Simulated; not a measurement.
U13+, 79 electrons, occupied as [Xe] 4f14 5d10 6s1. All-electron calculation, Dirac Kohn-Sham, BLYP, spin-unpolarised, spherical densities, finite nucleus; Fermi nuclear charge, rms radius 5.8571 fm. Program: a radial shooting solver on a logarithmic mesh with Libxc functionals.

Normalised radial functions P(r) = r R(r) (large component), r in bohr:

| r | 5p3/2 | 5d3/2 |
|---|---|---|
| 0.001952 | 0.0103 | 0.0003 |
| 0.002582 | 0.0169 | 0.0006 |
| 0.003417 | 0.0276 | 0.0011 |
| 0.004557 | 0.0449 | 0.0022 |
| 0.006029 | 0.0709 | 0.0043 |
| 0.007978 | 0.1093 | 0.0083 |
| 0.01056 | 0.1632 | 0.0160 |
| 0.01408 | 0.2353 | 0.0310 |
| 0.01863 | 0.3150 | 0.0580 |
| 0.02465 | 0.3844 | 0.1047 |
| 0.03261 | 0.4053 | 0.1797 |
| 0.04349 | 0.3199 | 0.2898 |
| 0.05755 | 0.0918 | 0.4140 |
| 0.07614 | -0.2459 | 0.5034 |
| 0.1007 | -0.5263 | 0.4654 |
| 0.1344 | -0.4791 | 0.1975 |
| 0.1778 | 0.0174 | -0.2599 |
| 0.2352 | 0.6428 | -0.6637 |
| 0.3138 | 0.7424 | -0.6335 |
| 0.4151 | 0.0116 | -0.0262 |
| 0.5493 | -0.9831 | 0.8052 |
| 0.7268 | -1.3903 | 1.2737 |
| 0.9694 | -1.0082 | 1.1000 |
| 1.283 | -0.4257 | 0.5916 |
| 1.697 | -0.0986 | 0.1900 |
| 2.245 | -0.0109 | 0.0324 |
| 2.995 | -0.0004 | 0.0022 |
| 3.963 | 0.0000 | 0.0001 |

5p3/2: eigenvalue -391.16 eV, 3 radial nodes at r = 0.0624, 0.176, 0.416 bohr, <r> = 0.761 bohr, 90 % of the charge inside 1.08 bohr. 5d3/2: eigenvalue -299.01 eV, 2 radial nodes at r = 0.153, 0.419 bohr, <r> = 0.835 bohr, 90 % of the charge inside 1.20 bohr.

Run time: the calculation behind this took 0.15 s (wall time) on one thread (processor not recorded).
